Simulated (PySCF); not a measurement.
**Vertical ionisation of several complexes**

Computed with PySCF 2.14.0, r2SCAN, def2-SVP on the ligands and scalar-relativistic core potentials on the metal (def2; Stuttgart 1997 for actinides; CRENBL for Ra), no spin-orbit coupling, vacuum. One electron is taken off at the relaxed geometry; the lower of the one or two spin states computed is given. Charges are Mulliken's.

The compounds:

```json
{"compound": "[PbBr3]+", "state": "singlet", "point group": "D3h", "M–first ligand (Å)": "2.514"}
{"compound": "[TaH4]+", "state": "singlet", "point group": "nearly C4v", "M–first ligand (Å)": "1.712"}
{"compound": "[Pb(NC)]+", "state": "singlet", "point group": "C∞v", "M–first ligand (Å)": "2.124"}
{"compound": "[OsO3(CH3)]+", "state": "singlet", "point group": "C3v", "M–first ligand (Å)": "1.686"}
{"compound": "[Pb(OH)3]+", "state": "singlet", "point group": "C3h", "M–first ligand (Å)": "2.051"}
{"compound": "[Bi(SH)2]+", "state": "singlet", "point group": "Cs", "M–first ligand (Å)": "2.474"}
```

Order them by vertical ionisation energy, lowest first.
A. [TaH4]+
B. [PbBr3]+
C. [Bi(SH)2]+
D. [OsO3(CH3)]+
E. [Pb(OH)3]+
F. [Pb(NC)]+

C (14.70 eV), F (15.17 eV), B (15.49 eV), E (16.81 eV), A (17.38 eV), D (18.77 eV).

What are the other results?


```json
{"compound": "[PbBr3]+", "ionisation energy (eV)": "15.49", "−ε(HOMO) (eV)": "12.92", "state after": "doublet", "change of charge on M (e)": "0.09", "spin on M after (e)": "-0.07"}
{"compound": "[TaH4]+", "ionisation energy (eV)": "17.38", "−ε(HOMO) (eV)": "13.81", "state after": "doublet", "change of charge on M (e)": "0.45", "spin on M after (e)": "0.52"}
{"compound": "[Pb(NC)]+", "ionisation energy (eV)": "15.17", "−ε(HOMO) (eV)": "11.88", "state after": "doublet", "change of charge on M (e)": "0.35", "spin on M after (e)": "0.03"}
{"compound": "[OsO3(CH3)]+", "ionisation energy (eV)": "18.77", "−ε(HOMO) (eV)": "15.55", "state after": "doublet", "change of charge on M (e)": "0.10", "spin on M after (e)": "-0.25"}
{"compound": "[Pb(OH)3]+", "ionisation energy (eV)": "16.81", "−ε(HOMO) (eV)": "13.62", "state after": "doublet", "change of charge on M (e)": "0.23", "spin on M after (e)": "-0.09"}
{"compound": "[Bi(SH)2]+", "ionisation energy (eV)": "14.70", "−ε(HOMO) (eV)": "12.01", "state after": "doublet", "change of charge on M (e)": "0.26", "spin on M after (e)": "-0.34"}
```

One start shape was tried for each compound. Distances are means of the shortest metal–ligand contacts. Open shells may have lower solutions than those found. Not shown here to be minima: [PbBr3]+, [TaH4]+, [Pb(NC)]+, [OsO3(CH3)]+, [Pb(OH)3]+, [Bi(SH)2]+. Ligands: NC cyanide bound by N. Where the spin on M lies well between 0 and 1 the hole is shared, which such functionals overdo.

Time and hardware: 18 timed runs behind this (inputs of 3 to 8 atoms) took 1.5 s to 7.6 min of wall time each (median 16 s), on 2 threads of various AMD EPYC, Arm Neoverse and Intel Xeon processors. The hosts were shared with other jobs.
